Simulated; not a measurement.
**Nudged elastic band run: C2H2I**

Input file:

```yaml
crystal:
  periodic: [false, false, false]
  atoms:
    - { symbol: C, position_ang: [-0.748173, -0.619099, -0.285433] }
    - { symbol: C, position_ang: [-0.006719, 0.430111, -0.134072] }
    - { symbol: I, position_ang: [1.855881, 0.355579, 0.954193] }
    - { symbol: H, position_ang: [-0.848414, -1.677994, -0.066336] }
    - { symbol: H, position_ang: [-0.202675, 1.437704, -0.509752] }
magnetization:
  spin_polarized: true
  initial_magnetization: 1
basis:
  gaussian: { orbitals: def2-SVP }
hamiltonian:
  xc: pbe0
neb:
  order_check: false
  images: 9
  f_tol: 0.5
  max_iterations: 51
  final_atoms:
    - { symbol: C, position_ang: [-0.44343502, -0.86111848, -0.04743016] }
    - { symbol: C, position_ang: [0.11409024, 0.31127335, -0.03368544] }
    - { symbol: I, position_ang: [1.96978959, 0.66325762, 0.93917192] }
    - { symbol: H, position_ang: [-1.31115674, -1.41145117, -0.40144502] }
    - { symbol: H, position_ang: [-0.27938807, 1.22433969, -0.4980113] }
  initial_path:
    images:
      - { positions_ang: [[-0.748173, -0.619099, -0.285433], [-0.006719, 0.430111, -0.134072], [1.855881, 0.355579, 0.954193], [-0.848414, -1.677994, -0.066336], [-0.202675, 1.437704, -0.509752]] }
      - { positions_ang: [[-0.61994514, -0.73089599, -0.29920914], [0.01549262, 0.35937452, -0.11836356], [1.84773841, 0.38421144, 0.93870546], [-0.91656776, -1.41313906, -0.09151116], [-0.27681813, 1.32675009, -0.47102159]] }
      - { positions_ang: [[-0.49171728, -0.84269299, -0.31298528], [0.03770424, 0.28863804, -0.10265513], [1.83959581, 0.41284388, 0.92321791], [-0.98472152, -1.14828413, -0.11668633], [-0.35096125, 1.21579619, -0.43229117]] }
      - { positions_ang: [[-0.36348942, -0.95448998, -0.32676142], [0.05991586, 0.21790157, -0.08694669], [1.83145322, 0.44147632, 0.90773037], [-1.05287529, -0.88342919, -0.14186149], [-0.42510438, 1.10484228, -0.39356076]] }
      - { positions_ang: [[-0.23526156, -1.06628698, -0.34053756], [0.08212749, 0.14716509, -0.07123825], [1.82331062, 0.47010877, 0.89224282], [-1.12102905, -0.61857426, -0.16703666], [-0.4992475, 0.99388838, -0.35483035]] }
      - { positions_ang: [[-0.1070337, -1.17808397, -0.3543137], [0.10433911, 0.07642861, -0.05552982], [1.81516803, 0.49874121, 0.87675528], [-1.18918281, -0.35371932, -0.19221182], [-0.57339063, 0.88293447, -0.31609993]] }
      - { positions_ang: [[-0.17431396, -1.11469087, -0.292937], [0.10628933, 0.12339756, -0.05116094], [1.84609234, 0.53164449, 0.88923861], [-1.21357759, -0.56526569, -0.23405846], [-0.51459012, 0.95121551, -0.35248221]] }
      - { positions_ang: [[-0.24159423, -1.05129778, -0.23156029], [0.10823956, 0.17036651, -0.04679207], [1.87701665, 0.56454777, 0.90172194], [-1.23797238, -0.77681206, -0.2759051], [-0.4557896, 1.01949656, -0.38886448]] }
      - { positions_ang: [[-0.30887449, -0.98790468, -0.17018358], [0.11018979, 0.21733546, -0.04242319], [1.90794096, 0.59745105, 0.91420526], [-1.26236716, -0.98835843, -0.31775174], [-0.39698909, 1.0877776, -0.42524676]] }
      - { positions_ang: [[-0.37615476, -0.92451158, -0.10880687], [0.11214001, 0.2643044, -0.03805432], [1.93886528, 0.63035433, 0.92668859], [-1.28676195, -1.1999048, -0.35959838], [-0.33818858, 1.15605864, -0.46162903]] }
      - { positions_ang: [[-0.44343502, -0.86111848, -0.04743016], [0.11409024, 0.31127335, -0.03368544], [1.96978959, 0.66325762, 0.93917192], [-1.31115674, -1.41145117, -0.40144502], [-0.27938807, 1.22433969, -0.4980113]] }
```

Run as:

```bash
$ dft run input.yaml --threads 1 --pin off --max-ram 2048MiB --backend cpu --events-out ev --progress --plain --runs-dir out
```

Output, in part (warnings, iteration lines, the closing report on the highest movable image, with atoms numbered from 0):

```
NEB end point (image 0): max|allowed force component| = 7.960e-4 eV/Å (the criterion of neb.relax_end_points is 1.000e-1)
NEB end point (image 10): max|allowed force component| = 8.081e-3 eV/Å (the criterion of neb.relax_end_points is 1.000e-1)
NEB iter   1: max|band force component| = 6.996e1 eV/Å  barrier→ = 12.8487 eV  barrier← = 12.7320 eV  Δτ_max = 0.1998 Å  (431 SCF iters)
NEB iter   2: max|band force component| = 1.756e1 eV/Å  barrier→ = 2.8746 eV  barrier← = 2.7579 eV  Δτ_max = 0.2000 Å  (384 SCF iters)
NEB iter   3: max|band force component| = 1.138e1 eV/Å  barrier→ = 2.1454 eV  barrier← = 2.0287 eV  Δτ_max = 0.1937 Å  (376 SCF iters)
NEB iter   4: max|band force component| = 5.979e0 eV/Å  barrier→ = 1.6130 eV  barrier← = 1.4962 eV  Δτ_max = 0.1989 Å  (372 SCF iters)
NEB iter   5: max|band force component| = 6.317e0 eV/Å  barrier→ = 1.0224 eV  barrier← = 0.9057 eV  Δτ_max = 0.0975 Å  (346 SCF iters)
NEB iter   6: max|band force component| = 4.281e0 eV/Å  barrier→ = 0.5330 eV  barrier← = 0.4163 eV  Δτ_max = 0.0988 Å  (350 SCF iters)
NEB iter   7: max|band force component| = 1.123e0 eV/Å  barrier→ = 0.2571 eV  barrier← = 0.1403 eV  Δτ_max = 0.1911 Å  (344 SCF iters)
NEB iter   8: max|band force component| = 9.855e-1 eV/Å  barrier→ = 0.1778 eV  barrier← = 0.0610 eV  Δτ_max = 0.1892 Å  (344 SCF iters)
NEB iter   9: max|band force component| = 9.351e-1 eV/Å  barrier→ = 0.1649 eV  barrier← = 0.0482 eV  Δτ_max = 0.1952 Å  (343 SCF iters)
NEB iter  10: max|band force component| = 2.447e0 eV/Å  barrier→ = 0.2091 eV  barrier← = 0.0923 eV  Δτ_max = 0.1008 Å  (354 SCF iters)
NEB iter  11: max|band force component| = 1.527e0 eV/Å  barrier→ = 0.1558 eV  barrier← = 0.0391 eV  Δτ_max = 0.0995 Å  (340 SCF iters)
NEB iter  12: max|band force component| = 1.180e0 eV/Å  barrier→ = 0.1382 eV  barrier← = 0.0215 eV  Δτ_max = 0.0856 Å  (341 SCF iters)
NEB iter  13: max|band force component| = 4.369e-1 eV/Å  barrier→ = 0.1389 eV  barrier← = 0.0222 eV  CI = image 7  Δτ_max = 0.0000 Å  (660 SCF iters)
Total energy: -10200.38912014 eV, -374.8573860929 hartree
Atom 0 at    -0.561107    -0.743743    -0.164576 Å, force     0.011538     0.169040    -0.023577 eV/Å
Atom 1 at     0.064317     0.370156    -0.048589 Å, force     0.016560    -0.121979     0.050780 eV/Å
Atom 2 at     2.035295     0.449244     0.888967 Å, force    -0.022369     0.002422    -0.016674 eV/Å
Atom 3 at    -1.265559    -1.533974    -0.369548 Å, force     0.019530    -0.008916     0.005690 eV/Å
Atom 4 at    -0.223046     1.384618    -0.347654 Å, force    -0.025259    -0.040566    -0.016218 eV/Å
Dipole moment:    -0.353265    -0.075926    -0.155405 e Å
```

The forces met the threshold. The threshold of 0.5 eV/Å is loose, so the images may lie well off the minimum-energy path. Another band between the same ends (9 images) ends at a top of the same energy, where a vibrational analysis finds 1 clearly imaginary mode.

Final band:

```json
{"image": "0", "path coordinate (Å)": "0.00", "energy (kJ/mol)": "0.0"}
{"image": "1", "path coordinate (Å)": "0.10", "energy (kJ/mol)": "0.7"}
{"image": "2", "path coordinate (Å)": "0.19", "energy (kJ/mol)": "2.8"}
{"image": "3", "path coordinate (Å)": "0.29", "energy (kJ/mol)": "4.3"}
{"image": "4", "path coordinate (Å)": "0.39", "energy (kJ/mol)": "8.2"}
{"image": "5", "path coordinate (Å)": "0.50", "energy (kJ/mol)": "9.8"}
{"image": "6", "path coordinate (Å)": "0.60", "energy (kJ/mol)": "12.1"}
{"image": "7", "path coordinate (Å)": "0.71", "energy (kJ/mol)": "13.4"}
{"image": "8", "path coordinate (Å)": "0.82", "energy (kJ/mol)": "13.0"}
{"image": "9", "path coordinate (Å)": "0.93", "energy (kJ/mol)": "11.8"}
{"image": "10", "path coordinate (Å)": "1.04", "energy (kJ/mol)": "11.3"}
```

Run time: 7.3 min on 1 thread of Arm Neoverse V1 (shared host), peak memory 0.17 GiB.
